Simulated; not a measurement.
Reaction (formal exchange of groups at a Zn–C bond): `C=[CH][Zn][SiH3]` + silanol → `O[SiH2][Zn][SiH3]` + ethylene

Program: an electronic-structure code. Geometries: PBE0-D4/def2-TZVP. ΔE: electronic, gas phase. CCSD(T)/CBS adds triple-zeta CCSD(T) − MP2 to the extrapolated MP2 energy (def2 sets, frozen cores). This one scheme is used for every species. DFT in def2-TZVPP. B3LYP here is the variant with VWN-RPA as its local correlation; programs differ in this. Scalar relativity is left out up to krypton. Each species was taken in one conformer, which may not be the lowest.

Problem. Is it downhill or uphill in electronic energy at CCSD(T)/CBS, and by how much? (An estimate is asked.)

Solution. The calculation gave: Downhill: ΔE = -18.0 kJ/mol.

Problem. What do these levels give: PBE0-D4, B3LYP-D4, B2PLYP, HF/def2-TZVPP, CCSD/def2-TZVPP, CCSD/CBS(def2)? (An estimate is asked.)

Solution. The calculation gave: PBE0-D4 -27.9, B3LYP-D4 -23.1, B2PLYP -15.5, HF/def2-TZVPP -17.4, CCSD/def2-TZVPP -12.6, CCSD/CBS(def2) -19.5 kJ/mol.

Largest T1 diagnostic among the species: 0.014.

In def2-TZVPP, CCSD(T) changes the Hartree–Fock value by +6.3 kJ/mol (the triples alone add +1.5 kJ/mol) and MP2 changes it by +15.0 kJ/mol.

Wall-clock times of runs on species here (6 to 10 atoms): PBE0-D4/def2-TZVPP single point (4 runs), 0.5 to 3.4 s each; PBE0-D4/def2-TZVP vibrational analysis (3 runs), 12 s to 1.9 min each. They ran on 2 to 4 threads of various AMD EPYC and Intel Xeon processors (where recorded). Some hosts were shared, so the times are rough. The program was a development build.
